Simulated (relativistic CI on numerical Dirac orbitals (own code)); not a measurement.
**Inner-shell lines of Lv⁸⁷⁺**

Method of calculation: Dirac-Coulomb-Breit CI, separate exchange-only KLI orbitals for each configuration, model QED (radiative potential, 1s self-energy scaled to tabulated hydrogen-like ionisation energies up to Z = 110 and extrapolated), unscaled Slater integrals (own radial code, finite nucleus).

CI space (outside the closed core 1s2 2s2 3s2 3p6 3d10): 2p6 4s, 2p5 4s2, 2p5 4s 4d, 2p5 4s 5s, 2p5 4p 4d, 2p6 4p, 2p5 4s 4p. Levels of other configurations are missing.

The table holds the strongest lines. The upper levels have an inner-shell vacancy. Auger decay, open to those above the ionisation limit, is not computed, and radiative decays to configurations outside the model are missing too. Absolute energies can be off by a few tenths of a per cent, so close lines can change order. LS names give the leading component, which can be well under half, for lower levels too. Brackets number the levels in order of energy.

| λ (Å) | Upper | Lower | A (s⁻¹) | gA (s⁻¹) |
| --- | --- | --- | --- | --- |
| 0.425209 | 2p5 4p 4d 2D_5/2 [61] | 2p6 4p 2P°_3/2 [3] | 4.02e+14 | 2.41e+15 |
| 0.425082 | 2p5 4p 4d 2P_3/2 [63] | 2p6 4p 2P°_3/2 [3] | 5.24e+14 | 2.09e+15 |
| 0.425012 | 2p5 4p 4d 2P_1/2 [44] | 2p6 4p 2P°_1/2 [2] | 4.73e+15 | 9.45e+15 |
| 0.424981 | 2p5 4p 4d 2P_1/2 [64] | 2p6 4p 2P°_3/2 [3] | 1.08e+15 | 2.16e+15 |
| 0.424944 | 2p5 4p 4d 2D_3/2 [45] | 2p6 4p 2P°_1/2 [2] | 4.64e+15 | 1.86e+16 |
| 0.424924 | 2p5 4s 4d 2P°_3/2 [36] | 2p6 4s 2S_1/2 [1] | 4.42e+15 | 1.77e+16 |
| 0.424901 | 2p5 4p 4d 2D_5/2 [66] | 2p6 4p 2P°_3/2 [3] | 3.42e+15 | 2.05e+16 |
| 0.424805 | 2p5 4s 4d 2P°_1/2 [37] | 2p6 4s 2S_1/2 [1] | 4.71e+15 | 9.41e+15 |
| 0.424675 | 2p5 4p 4d 2P_3/2 [68] | 2p6 4p 2P°_3/2 [3] | 8.13e+14 | 3.25e+15 |
| 0.424674 | 2p5 4p 4d 2D_5/2 [69] | 2p6 4p 2P°_3/2 [3] | 9.20e+14 | 5.52e+15 |
| 0.424649 | 2p5 4p 4d 2P_3/2 [70] | 2p6 4p 2P°_3/2 [3] | 3.30e+15 | 1.32e+16 |
| 0.424602 | 2p5 4p 4d 2S_1/2 [71] | 2p6 4p 2P°_3/2 [3] | 3.67e+15 | 7.34e+15 |
| 0.294094 | 2p5 4p 4d 2D_3/2 [90] | 2p6 4p 2P°_1/2 [2] | 3.60e+15 | 1.44e+16 |
| 0.293997 | 2p5 4s 4d 4D°_1/2 [86] | 2p6 4s 2S_1/2 [1] | 4.03e+15 | 8.06e+15 |
| 0.293946 | 2p5 4p 4d 2P_1/2 [95] | 2p6 4p 2P°_1/2 [2] | 3.90e+15 | 7.80e+15 |
| 0.293943 | 2p5 4p 4d 4D_3/2 [102] | 2p6 4p 2P°_3/2 [3] | 1.21e+15 | 4.85e+15 |
| 0.293938 | 2p5 4s 4d 2P°_3/2 [88] | 2p6 4s 2S_1/2 [1] | 3.93e+15 | 1.57e+16 |
| 0.293894 | 2p5 4p 4d 4D_3/2 [105] | 2p6 4p 2P°_3/2 [3] | 2.70e+15 | 1.08e+16 |
| 0.293869 | 2p5 4p 4d 4P_1/2 [106] | 2p6 4p 2P°_3/2 [3] | 3.78e+15 | 7.57e+15 |
| 0.293863 | 2p5 4p 4d 2D_5/2 [107] | 2p6 4p 2P°_3/2 [3] | 3.69e+15 | 2.22e+16 |

Timing: the run behind this took 0.78 s (wall time) on one thread (processor not recorded).
